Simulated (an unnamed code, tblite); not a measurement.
Removing and adding an electron: Au(NCMe)Me (C3H6AuN). Charge 0, multiplicity 1. Geometry: r2SCAN-D4/def2-SVP. The unnamed code, gas phase; energy differences of separate SCF runs; the oxidised species was run as a doublet alone; the reduced species was run as a doublet alone.

Cartesian coordinates in Å:
```
Au 0.007 0.302 -1.408
N 0.002 -0.157 0.602
C -0.003 -0.401 1.736
C -0.010 -0.707 3.151
H 1.021 -0.830 3.516
H -0.566 -1.639 3.334
H -0.490 0.109 3.712
C 0.009 0.764 -3.374
H 0.574 1.694 -3.561
H -1.020 0.909 -3.745
H 0.475 -0.043 -3.964
```

In the def2 sets Au takes a core potential; there is no spin–orbit coupling. The xTB rows come from tblite.

Question: Estimate orbital energies and vertical ionisation energies and electron affinities at: GFN1-xTB; GFN2-xTB; PBE-D4/def2-TZVP; PBE-D4/def2-TZVPD; r2SCAN-D4/def2-TZVP; r2SCAN-D4/def2-TZVPD; PBE0-D4/def2-TZVP; PBE0-D4/def2-TZVPD.

Answer: 
```csv
level,−HOMO (eV),vertical IE (eV),−LUMO (eV),vertical EA (eV),HOMO–LUMO gap (eV),IE − EA (eV),remarks
GFN1-xTB,9.68,13.27,7.40,4.02,2.27,9.25,–
GFN2-xTB,8.86,12.34,6.97,3.06,1.90,9.28,–
PBE-D4/def2-TZVP,5.33,8.39,1.47,–,3.85,–,–
PBE-D4/def2-TZVPD,5.34,–,1.50,-0.41,3.84,–,HOMO above zero (-1 doublet)
r2SCAN-D4/def2-TZVP,5.48,8.33,1.24,–,4.24,–,–
r2SCAN-D4/def2-TZVPD,5.49,–,1.26,-0.52,4.23,–,HOMO above zero (-1 doublet)
PBE0-D4/def2-TZVP,6.22,8.25,0.51,–,5.71,–,–
PBE0-D4/def2-TZVPD,6.23,–,0.54,-0.47,5.69,–,HOMO above zero (-1 doublet)
```

   A HOMO above zero means that the electron is unbound at that level or that self-interaction error raises the level; the energy of removing that electron tells which. Raw xTB energy differences between charge states are shifted by several eV; the methods need an empirical correction for them. A negative affinity means that the extra electron isn't bound; its size then hangs on the basis.

Timing (inputs of 11 atoms), on Arm Neoverse V1. For example: PBE0-D4/def2-TZVP single point in the unnamed code (2 runs), 3.8 to 6 s each on 4 threads; PBE-D4/def2-TZVPD single point in the unnamed code (2 runs), 2.8 to 26 s each on 4 threads; r2SCAN-D4/def2-TZVPD single point in the unnamed code (2 runs), 5.5 to 44 s each on 4 threads. The times give a sense of scale, and aren't a controlled comparison. The hosts were shared with other jobs. The unnamed code was a development build.
